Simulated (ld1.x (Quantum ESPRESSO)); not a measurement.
## Pseudopotential generation for chromium (Cr): ultrasoft, PBE, scalar-relativistic.

ld1.x (Quantum ESPRESSO) 7.5 was run on this input:

```
&input
   title='Cr', zed=24., rel=1, dft='PBE', iswitch=3,
   config='[Ar] 3d5 4s0 4p1 4f-2',
   nld=4, rlderiv=1.70, eminld=-8.0, emaxld=5.0, deld=0.04
 /
 &inputp
   pseudotype=3, tm=.true., lloc=-1, rcloc=1.45,
   nlcc=.false.,
   which_augfun='PSQ', rmatch_augfun_nc=.true.,
   file_pseudopw='Cr.UPF', file_wfcaegen='ae.wfc', file_wfcncgen='nc.wfc', file_beta='beta', file_chi='chi', file_wfcusgen='us.wfc'
 /
8
3S  1  0   2.00   0.00  1.35  1.55  0.0
4S  2  0   0.00   0.00  1.35  1.55  0.0
3P  2  1   6.00   0.00  1.35  1.40  0.0
4P  3  1   1.00   0.00  1.35  1.40  0.0
3D  3  2   5.00   0.00  1.10  1.25  0.0
3D  3  2   0.00   2.40  1.10  1.25  0.0
4F  4  3  -2.00   0.25  1.35  1.50  0.0
4F  4  3  -2.00   2.40  1.35  1.50  0.0
 &test
   configts(1)='3s2 3p6 3d5 4s0 4p1'
 /
```

Command:

```bash
ld1.x < Cr.in > Cr.out
```

Resulting log (shortened: banner, matrices, multipoles, cross overlaps and the repeated all-electron block are left out):

```
[... start of the log left out ...]

     s(1S/1S) =  1.000000  <r> =   0.0636  <r2> =    0.0054  r(max) =   0.0417
     s(2S/2S) =  1.000000  <r> =   0.2931  <r2> =    0.1015  r(max) =   0.2428
     s(2P/2P) =  1.000000  <r> =   0.2598  <r2> =    0.0831  r(max) =   0.1988
     s(3S/3S) =  1.000000  <r> =   0.9025  <r2> =    0.9413  r(max) =   0.7764
     s(3P/3P) =  1.000000  <r> =   0.9668  <r2> =    1.1050  r(max) =   0.7961
     s(3D/3D) =  1.000000  <r> =   1.4690  <r2> =    3.0518  r(max) =   0.8369
     s(4S/4S) =  1.000000  <r> =   3.3457  <r2> =   13.0371  r(max) =   2.6763
     s(4P/4P) =  1.000000  <r> =   4.8932  <r2> =   28.4813  r(max) =   3.7979

     ------------------------ End of All-electron run ------------------------

     --------------------- Generating US pseudopotential ---------------------

      Generating local potential from pseudized AE potential:
      Matching radius rcloc =   1.4500

      Local pseudo, rcloc= 1.451 Estimated cut-off energy=    11.75 Ry
      Wfc-us  3S rcutus= 1.564  Estimated cut-off energy=    22.35 Ry
      Wfc-us  4S rcutus= 1.564  Estimated cut-off energy=    45.92 Ry
      Wfc-us  3P rcutus= 1.415  Estimated cut-off energy=    41.27 Ry
      Wfc-us  4P rcutus= 1.415  Estimated cut-off energy=    72.90 Ry
      Wfc-us  3D rcutus= 1.249  Estimated cut-off energy=    72.67 Ry
      Wfc-us  3D rcutus= 1.249  Estimated cut-off energy=    94.68 Ry
      Wfc-us  4F rcutus= 1.487  Estimated cut-off energy=    63.02 Ry
      Wfc-us  4F rcutus= 1.487  Estimated cut-off energy=    64.74 Ry

     Q pseudized with Bessel functions
     Expected ecutrho=     376.3129 due to l1=  2   l2=  3

 %%%%%%%%%%%%%%%%%%%%%%%%%%%%%%%%%%%%%%%%%%%%%%%%%%%%%%%%%%%%%%%%%%%%%%%%%%%%%%
     Error in routine chargeps (1):
     negative rho
 %%%%%%%%%%%%%%%%%%%%%%%%%%%%%%%%%%%%%%%%%%%%%%%%%%%%%%%%%%%%%%%%%%%%%%%%%%%%%%

     stopping ...
```

The run stopped because the spherical valence density built from the smooth waves and the augmentation charge turned negative at some radius.

The run took about 0.11 s on one core of a shared server CPU.
